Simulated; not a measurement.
Mo II, configuration [Kr] 4d5. All-electron calculation, Dirac Kohn-Sham, HCTH/407, spin-unpolarised, spherical densities, point nucleus; open shells fill j = l - 1/2 first. Program: a radial shooting solver on a logarithmic mesh with Libxc functionals.

Spin-orbit splittings of the eigenvalues, e(l+1/2) - e(l-1/2), with zeta = 2 splitting/(2l+1) and mean radii in bohr:

shell,occ.,splitting (eV),zeta (eV),<r> j=l-1/2,<r> j=l+1/2
2p,6,106.6,71.05,0.1307,0.1353
3p,6,17.60,11.74,0.4227,0.4331
3d,10,3.348,1.339,0.4119,0.4154
4p,6,2.481,1.654,1.215,1.245
4d,5,0.2202,0.08807,1.864,1.887

The run behind this needed 0.11 s of wall time on one thread (processor not recorded).
